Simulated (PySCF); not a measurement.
Predicted microwave data (wB97X-D/def2-SVPD in PySCF (dipole) on a GFN2-xTB geometry, gas phase) for one isomer of C4H9NOSi:

* Rotational constants: A = 4826, B = 1176, C = 968.2 MHz
* Dipole components: |μa| = 1.43 D, |μb| = 3.51 D, |μc| = 0.37 D
* Inertial defect: -12.38 u·Å²
* κ: -0.89

Question: Which structure is it? (One computed conformer of each.)
A. `[O:1]=[CH:2][N:3]1[CH2:4][CH2:5][CH2:6][SiH2:7]1` with O1–C2–N3–C4 179°, C2–N3–C4–C5 156°, N3–C4–C5–C6 41°, C4–C5–C6–Si7 -39°, C5–C6–Si7–N3 22°
B. `[CH2:1]=[N:2][C@H:3]1[CH2:4][CH2:5][SiH2:6][O:7]1` with C1–N2–C3–C4 -119°, N2–C3–C4–C5 87°, C3–C4–C5–Si6 33°, C4–C5–Si6–O7 -17°, C5–Si6–O7–C3 -5°
C. `[CH2:1]=[CH:2][CH2:3][NH:4][C:5](=[O:6])[SiH3:7]` with C1–C2–C3–N4 129°, C2–C3–N4–C5 122°, C3–N4–C5–O6 1°
D. `[SiH3:1][O:2][C:3]1=[N:4][CH2:5][CH2:6][CH2:7]1` with Si1–O2–C3–N4 -1°
E. `[CH2:1]=[CH:2][SiH2:3][NH:4][C:5]([CH3:6])=[O:7]` with C1–C2–Si3–N4 24°, C2–Si3–N4–C5 180°, Si3–N4–C5–C6 -179°

Answer: E. It is C=C[SiH2]NC(C)=O, an asymmetric top, point group C1. The candidates at the same level (rigid rotor, commonest isotopes):

```json
{"SMILES": "O=CN1CCC[SiH2]1", "A (MHz)": "4106", "B (MHz)": "1840", "C (MHz)": "1344", "μa (D)": "3.91", "μb (D)": "1.74", "μc (D)": "0.28", "Δ (u·Å²)": "-21.72", "point group": "C1", "rotor": "asymmetric top"}
{"SMILES": "C=CCNC(=O)[SiH3]", "A (MHz)": "5710", "B (MHz)": "898.4", "C (MHz)": "818.3", "μa (D)": "1.33", "μb (D)": "3.13", "μc (D)": "0.72", "Δ (u·Å²)": "-33.43", "point group": "C1", "rotor": "near-prolate asymmetric top"}
{"SMILES": "[SiH3]OC1=NCCC1", "A (MHz)": "6124", "B (MHz)": "1303", "C (MHz)": "1111", "μa (D)": "1.10", "μb (D)": "0.87", "μc (D)": "0.03", "Δ (u·Å²)": "-15.65", "point group": "–", "rotor": "near-prolate asymmetric top"}
{"SMILES": "C=C[SiH2]NC(C)=O", "A (MHz)": "4826", "B (MHz)": "1176", "C (MHz)": "968.2", "μa (D)": "1.43", "μb (D)": "3.51", "μc (D)": "0.37", "Δ (u·Å²)": "-12.38", "point group": "C1", "rotor": "asymmetric top"}
{"SMILES": "C=N[C@H]1CC[SiH2]O1", "A (MHz)": "3483", "B (MHz)": "2040", "C (MHz)": "1697", "μa (D)": "0.92", "μb (D)": "0.09", "μc (D)": "0.94", "Δ (u·Å²)": "-95.09", "point group": "C1", "rotor": "asymmetric top"}
```

`O=CN1CCC[SiH2]1` has B 56 % too high; `C=CCNC(=O)[SiH3]` has B 24 % too low; `[SiH3]OC1=NCCC1` has A 27 % too high; `C=N[C@H]1CC[SiH2]O1` has C 75 % too high. No structure here is proved a minimum.

Cost: 5 timed runs behind this (TDDFT wB97X-D/def2-SVPD; inputs of 16 atoms) took 40 to 94 s of wall time each (median 68 s), on one thread of various Arm Neoverse and Intel Xeon processors. The hosts were shared with other jobs.
